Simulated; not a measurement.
All-electron atom: Tc in [Ar] 3d10 4s2 4p5.5 4d5.5 5s2 (fractional occupations, a model configuration). Calculated with a radial shooting solver on a logarithmic mesh with Libxc functionals: Dirac Kohn-Sham, exchange-only PBE, spin-unpolarised, spherical densities, finite nucleus; open shells fill j = l - 1/2 first; Fermi nuclear charge, rms radius 4.4112 fm.

Normalised radial functions P(r) = r R(r) (large component), r in bohr:

```
   r/bohr * 4p1/2, o 4d5/2 (the largest magnitude, 1.04, reaches the edge; | marks zero, & curves that meet)
 0.005762                             &
 0.007747                             o*
  0.01033                             o*
  0.01389                             o *
  0.01853                             o  *
  0.02491                             o   *
  0.03323                             o    *
  0.04467                             |o     *
  0.05958                             |o       *
  0.07947                             |  o     *
   0.1068                             |   o  *
   0.1425                             | *    o
   0.1916                      *      |        o
   0.2555                *            |         o
   0.3436               *             |       o
   0.4582                         *   |  o
   0.6161                       o     |           *
   0.8217              o              |                        *
    1.096         o                   |                          *
    1.473         o                   |                  *
    1.965             o               |         *
    2.642                  o          |  *
    3.524                       o     |*
    4.738                          o  *
    6.319                            o*
    8.496                             &
    11.33                             &
```

4p1/2: eigenvalue -46.984 eV, 2 radial nodes at r = 0.152, 0.497 bohr, <r> = 1.15 bohr, 90 % of the charge inside 1.70 bohr. 4d5/2: eigenvalue -5.980 eV, 1 radial node at r = 0.505 bohr, <r> = 1.72 bohr, 90 % of the charge inside 2.80 bohr.

Run time: the calculation behind this took 0.13 s of wall time on one thread (processor not recorded).
